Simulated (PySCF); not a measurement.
## Finite-field polarisability of S²⁺ (sulfur, charge +2)

[Ne] 3s2 3p2, high-spin 3P determinant. Computed with PySCF 2.14 in aug-cc-pV(T+d)Z (6s5p4d2f, 55 functions), with the non-relativistic Hamiltonian (point nucleus). Frozen: [Ne]. Energy changes in a uniform field (μhartree):

```tsv
axis	F (au)	HF	MP2	CCSD	CCSD(T)
x	0.0051	-100.889	-96.705	-96.252	-96.179
x	0.0102	-403.571	-386.849	-385.031	-384.741
y	0.0052	-99.602	-96.567	-95.469	-95.366
y	0.0104	-398.458	-386.323	-381.930	-381.518
```

By symmetry the remaining axis equals y.

Derive α along x at CCSD(T) from the two fields.

With ΔE = −αF²/2 − γF⁴/24, α = −(16 ΔE(F) − ΔE(2F))/(6F²) = 7.395 bohr³.

And the mean polarisability at each level?

The components xx, yy, zz at CCSD(T) are 7.395, 7.053, 7.053, the third axis being equal by symmetry to one of the two computed. Means: HF 7.497, MP2 7.240, CCSD 7.174, CCSD(T) 7.167 bohr³.
